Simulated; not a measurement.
`[AlH2][SiH2][SiH2][GaH2]` + `CCNC` → `CC[N](C)[AlH2]` + `[SiH3][SiH2][GaH2]`  (cleavage of the Al–Si bond)

Gas-phase electronic energies from the program, PBE0-D4/def2-TZVP geometries. CCSD(T)/CBS is the MP2 limit (def2-TZVPP, def2-QZVPP) plus CCSD(T) − MP2 in def2-TZVPP, frozen cores. Functionals use def2-TZVPP. B3LYP here is the variant with VWN-RPA as its local correlation; programs differ in this. For Ga outer-core shells are correlated without core-valence functions, which leaves a few kJ/mol of doubt a bond. Scalar relativity is left out up to krypton. One conformer a species, not always the lowest.

`[AlH2][SiH2][SiH2][GaH2]`:

```xyz
12

Al    1.841   -1.251   -1.987
Si    0.516   -1.059    0.050
Si   -0.527    1.051   -0.036
Ga   -1.825    1.252    1.970
H     3.338   -0.720   -2.015
H     1.172   -1.797   -3.320
H     1.322   -1.106    1.305
H    -0.563   -2.084    0.170
H    -1.346    1.104   -1.282
H     0.542    2.084   -0.157
H    -3.301    0.714    2.018
H    -1.169    1.812    3.284
```

`CCNC`:

```xyz
13

C    -0.629   -0.558    1.661
C     0.104    0.233    0.600
N    -0.006   -0.401   -0.697
C     0.628    0.352   -1.754
H    -0.245   -1.579    1.712
H    -0.517   -0.093    2.642
H    -1.700   -0.611    1.441
H     1.170    0.292    0.852
H    -0.265    1.275    0.590
H    -0.984   -0.547   -0.916
H     0.463   -0.142   -2.713
H     0.275    1.395   -1.837
H     1.707    0.385   -1.581
```

`CC[N](C)[AlH2]`:

Z-matrix (Å, degrees):
```
C
C 1 1.512
H 1 1.093 2 111.6
H 1 1.092 2 110.0 3 -119.7
H 1 1.093 2 111.6 3 120.6
N 2 1.446 1 114.3 3 -60.3
H 2 1.102 1 109.1 3 177.1
H 2 1.102 1 109.1 3 62.3
Al 6 1.778 2 129.2 1 0.1
C 6 1.447 2 111.1 1 -179.9
H 9 1.585 6 114.7 2 180.0
H 9 1.582 6 122.1 2 -0.0
H 10 1.099 6 111.5 2 -59.9
H 10 1.099 6 111.5 2 59.8
H 10 1.092 6 110.8 2 180.0
```

`[SiH3][SiH2][GaH2]`:

```xyz
10

Si    0.380   -1.039   -1.372
Si   -0.362   -0.501    0.783
Ga   -0.171    1.875    1.107
H     0.292   -2.501   -1.635
H     1.796   -0.611   -1.542
H    -0.444   -0.325   -2.385
H    -1.771   -0.972    0.915
H     0.471   -1.263    1.757
H    -1.359    2.833    0.731
H     1.168    2.503    1.641
```

Q: Is it downhill or uphill in electronic energy at CCSD(T)/CBS, and by how much? (Best estimate.)

A: The calculation gave: Downhill: ΔE = -18.4 kcal/mol.

Q: What do these levels give: revPBE-D4, BLYP-D4, r2SCAN-D4, B97M-V, B3LYP-D4, BHLYP-D4, CAM-B3LYP-D4, PBE0, r2SCAN0, RPA@PBE/def2-TZVPP, MP2/def2-TZVPP, HF/CBS(def2)? (Best estimate.)

A: the program gave: revPBE-D4 -15.4, BLYP-D4 -19.0, r2SCAN-D4 -17.6, B97M-V -17.7, B3LYP-D4 -18.8, BHLYP-D4 -19.0, CAM-B3LYP-D4 -20.1, PBE0 -14.4, r2SCAN0 -17.1, RPA@PBE/def2-TZVPP -19.0, MP2/def2-TZVPP -20.6, HF/CBS(def2) -18.1 kcal/mol.

Largest T1 diagnostic among the species: 0.014.

In def2-TZVPP, CCSD(T) changes the Hartree–Fock value by −0.9 kcal/mol (the triples alone add −0.2 kcal/mol) and MP2 changes it by −2.8 kcal/mol. Leaving LDA and LC-ωPBE aside and taking each functional with its dispersion term where it has one, the values, not all of them listed here, spread over 5.2 kcal/mol, from CAM-B3LYP-D4 to HSE06-D4. LDA lies −3.2 kcal/mol from PBE without D4. At CCSD(T), def2-SVP lies −1.0 kcal/mol from the extrapolated value and def2-TZVPP −0.3 kcal/mol.

Wall-clock times of runs on species here (10 to 15 atoms): BLYP-D4/def2-TZVPP single point (4 runs), 1.7 to 3.6 s each on 2 to 4 threads; HSE06-D4/def2-TZVPP single point, 3.1 s on 4 threads; BHLYP-D4/def2-TZVPP single point (4 runs), 2.6 to 6.5 s each on 2 to 4 threads; CCSD(T)/def2-SVP single point (4 runs), 3.7 to 8 s each on 2 to 4 threads; MP2/def2-QZVPP single point (4 runs), 25 to 34 s each on 2 to 4 threads; CCSD(T)/def2-TZVPP single point (4 runs), 2 to 8.3 min each on 2 to 4 threads. They ran on Arm Neoverse V1 or Arm Neoverse V2 (where recorded). Some hosts were shared, and the program was a development build.
